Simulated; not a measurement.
Values are calculated unless marked as measured or tabulated.
Task: These are the eigenvalues of the occupied orbitals of an atom or ion with whole-number occupations (eV). Level of theory: scalar-relativistic Kohn-Sham, SCAN, spin-polarised, spherical densities, finite nucleus; meta-GGA in the generalised Kohn-Sham scheme; Fermi nuclear charge, rms radius of each element as measured or else 0.836 A^(1/3) + 0.57 fm (a radial shooting solver on a logarithmic mesh with Libxc functionals).

1s up: -217479.6
1s down: -217479.6
2s up: -45368.26
2s down: -45368.25
2p up: -32881.62
2p down: -32881.60
3s up: -12323.97
3s down: -12323.96
3p up: -9008.907
3p down: -9008.895
3d up: -7181.275
3d down: -7181.264
4s up: -3622.482
4s down: -3622.469
4p up: -2551.666
4p down: -2551.657
4d up: -1855.049
4d down: -1855.038
4f up: -1234.474
4f down: -1234.460
5s up: -992.3782
5s down: -992.3779
5p down: -633.4359
5p up: -633.4040
5d down: -374.3264
5d up: -374.2984
6s down: -205.2854
6s up: -205.1764
5f up: -140.9027
5f down: -140.8909
6p down: -103.5151
6p up: -103.3208
6d down: -31.5574
6d up: -31.5089
7s up: -24.8709
7s down: -24.2910
7p up: -6.8680
7p down: -5.9450

Which element is it, and in what charge state? The configuration may be excited. Open shells, if any, are filled with parallel spins first.

Result: Z = 117, tennessine, charge 0: Ts in [Rn] 5f14 6d10 7s2 7p5. The list shows which subshells hold electrons but not how many an open one holds; the 1s level, -7992.2 hartree, gives Z - s = 126.4 by -(Z - s)^2/2, which with screening and relativity narrows Z to a few neighbours, and the depths of the outer levels then fix element, charge and occupations together.

Cost: the run behind this took 0.55 s (wall time) on one thread (processor not recorded).
